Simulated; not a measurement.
Species: Ne2+. Configuration: [He] 2s2 2p4. Calculated with a radial shooting solver on a logarithmic mesh with Libxc functionals: Dirac Kohn-Sham, LDA (Slater exchange, Perdew-Wang correlation), spin-unpolarised, spherical densities, point nucleus; open shells are shared between the two j in proportion to 2j + 1.

Normalised radial functions P(r) = r R(r) (large component), r in bohr:

```
   r/bohr * 2s1/2, o 2p1/2, + 2p3/2 (the largest magnitude, 1.13, reaches the edge; | marks zero, & curves that meet)
  0.01385                             &   *
  0.01692                             &    *
  0.02083                             &     *
  0.02545                             &      *
  0.03133                             |&      *
  0.03827                             |&        *
  0.04674                             |&         *
  0.05755                             | &         *
  0.07029                             |  &        *
  0.08654                             |   &       *
   0.1057                             |    &      *
   0.1291                             |      &  *
    0.159                             |      *  &
   0.1942                             |  *        &
    0.239                          *  |              &
    0.292                    *        |                  &
   0.3566              *              |                    +o
   0.4391        *                    |                       &
   0.5363    *                        |                        &
   0.6603  *                          |                        &
   0.8064   *                         |                      &
    0.985       *                     |                   &
    1.213             *               |              o+
    1.481                  *          |          &
    1.824                       *     |      &
    2.228                          *  |   &
    2.721                            *| &
```

2s1/2: eigenvalue -77.701 eV, 1 radial node at r = 0.218 bohr, <r> = 0.833 bohr, 90 % of the charge inside 1.32 bohr. 2p1/2: eigenvalue -55.032 eV, 0 radial nodes, <r> = 0.810 bohr, 90 % of the charge inside 1.37 bohr. 2p3/2: eigenvalue -54.896 eV, 0 radial nodes, <r> = 0.812 bohr, 90 % of the charge inside 1.37 bohr.

Timing: the run behind this took 0.06 s (wall time) on one thread (processor not recorded).
